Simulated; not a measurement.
Reaction (formal exchange of groups at the Sc–Cl bond): `[Cl][Sc]([Cl])[Cl]` + CH₄ → `[CH3][Sc]([Cl])[Cl]` + HCl

Isolated molecules relaxed with PBE0-D4/def2-TZVP; ΔE leaves out vibrations. CCSD(T)/CBS is the MP2 limit (def2-TZVPP, def2-QZVPP) plus CCSD(T) − MP2 in def2-TZVPP, frozen cores. This one scheme is used for every species. Functionals use def2-TZVPP. B3LYP here is the variant with VWN-RPA as its local correlation; programs differ in this. For Sc outer-core shells are correlated without core-valence functions, which leaves a few kJ/mol of doubt a bond. Scalar relativity is left out up to krypton.

`[Cl][Sc]([Cl])[Cl]`:

Z-matrix (Å, degrees):
```
Sc
Cl 1 2.269
Cl 1 2.269 2 120.0
Cl 1 2.269 2 120.0 3 179.9
```

CH₄:

Cartesian coordinates in Å:
```
C 0.000 0.000 0.000
H 0.483 -0.761 -0.612
H 0.585 0.918 -0.034
H -0.067 -0.350 1.030
H -1.002 0.193 -0.383
```

`[CH3][Sc]([Cl])[Cl]`:

Z-matrix (Å, degrees):
```
C
Sc 1 2.140
H 1 1.096 2 111.7
H 1 1.096 2 112.1 3 122.0
H 1 1.099 2 110.2 3 -118.7
Cl 2 2.292 1 116.0 3 -146.4
Cl 2 2.292 1 115.7 3 34.4
```

HCl:

Z-matrix (Å, degrees):
```
Cl
H 1 1.279
```

| level | ΔE (kcal/mol) |
| --- | --- |
| B3LYP-D4 | 56.8 |
| BHLYP | 57.8 |

What does CCSD(T)/CBS give? (An estimate is asked.)

The program gave: +55.1 kcal/mol. The listed levels differ from it by 1.7, 2.7 kcal/mol.

Largest T1 diagnostic among the species: 0.014.

In def2-TZVPP, CCSD(T) changes the Hartree–Fock value by −3.5 kcal/mol (the triples alone add +0.4 kcal/mol) and MP2 changes it by −2.5 kcal/mol. From BLYP to BHLYP (50 % exact exchange), in def2-TZVPP and without D4, ΔE moves by +0.9 kcal/mol.

CCSD(T)/CBS has its own doubt, a few kJ/mol and more with outer-core shells, so smaller differences from it don't rank the levels.

Wall-clock times of runs on species here (2 to 7 atoms): PBE0-D4/def2-TZVPP single point (4 runs), 0.2 to 2.8 s each on 2 to 4 threads; CCSD(T)/def2-QZVPP single point (2 runs), 0.95 to 4.8 s each on 2 threads; CCSD(T)/def2-TZVPP single point (4 runs), 0.25 to 82 s each on 2 to 4 threads; PBE0-D4/def2-TZVP vibrational analysis (4 runs), 1.5 to 83 s each on 2 to 4 threads. The processor was Arm Neoverse V2 (where recorded). Some hosts were shared, so the times are rough. The program was a development build.
